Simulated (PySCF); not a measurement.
AlF₃, charge -1, doublet, geometry from GFN2-xTB (such geometries of metal compounds can be far from the true shape) (a state made from the parent by changing its charge; the spin is typed, not shown lowest) (in this run its highest filled SCF level lies above zero, so its values depend strongly on the basis, on diffuse functions most of all); PBE/6-31G* in PySCF.

A correct input:

Here is a job for PySCF.
```python
from pyscf import gto, scf, dft

mol = gto.M(
    atom='''
Al    0.00000000    0.00000000   -0.00000000
F    -1.49024572   -0.95551149    0.06125966
F    -0.02272784    1.63336918   -0.68496410
F     1.51297356   -0.67785769    0.62370444
''',
    basis='6-31g*',
    charge=-1,
    spin=1,
    verbose=4,
)

mf = dft.UKS(mol)
mf.xc = 'pbe'
mf.kernel()
```

It converges to -541.70131 Eh.

Edit:
```diff
 mf = dft.UKS(mol)
-mf.xc = 'pbe'
+mf.xc = ',pbe'
 mf.kernel()
```

Problem. What does the program do after this edit?

Solution. A comma was put ahead of the name, which keeps the correlation part alone. The run ends without an error, but with the wrong result: -494.39499 Eh against -541.70131 Eh for the correct input (47.31 Eh). Signs: functional in use ,pbe in place of pbe.

Edit:
```diff
 mf = dft.UKS(mol)
-mf.xc = 'pbe'
+mf.xc = 'pbe,lyp'
 mf.kernel()
```

Problem. What does the program do after this edit?

Solution. The correlation part of another functional was typed. The run ends without an error, but with the wrong result: -541.83751 Eh against -541.70131 Eh for the correct input (-85.5 kcal/mol). Signs: functional in use pbe,lyp in place of pbe.
